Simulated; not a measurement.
A structure relaxed at PBE-D4/def2-SVP, charge 0, singlet:

```
atom   x (Å)   y (Å)   z (Å)
  C1   0.394  -0.347   0.138
  C2   1.290  -1.492   0.512
  C3   0.141   0.139  -1.187
  C4  -0.697   1.295  -1.097
  C5  -0.975   1.529   0.283
  C6  -0.308   0.516   1.042
 Ga7  -2.033  -0.610  -0.306
  H8   0.972  -1.968   1.461
  H9   2.337  -1.145   0.654
 H10   1.309  -2.272  -0.274
 H11   0.540  -0.299  -2.111
 H12  -1.062   1.894  -1.941
 H13  -1.592   2.339   0.690
 H14  -0.315   0.420   2.136
```

Q: Give its formula, name or SMILES and point group.

A: Ga(C5H4Me) (C₆H₇Ga). Point group Cs (tolerance 0.1 Å).

Q: Summarise the bond lengths by kind (pairs closer than 1.2 times the sum of covalent radii, bridged metal pairs left out).

A: 6 × C–C 1.43 to 1.50 Å; 7 × C–H 1.10 to 1.11 Å.

Time and hardware: the PBE-D4/def2-SVP relaxation behind this (14 atoms in its input) took 6.5 s of wall time on 4 threads of Intel Xeon at 2.6 GHz. The host was shared with other jobs. The program was a development build.
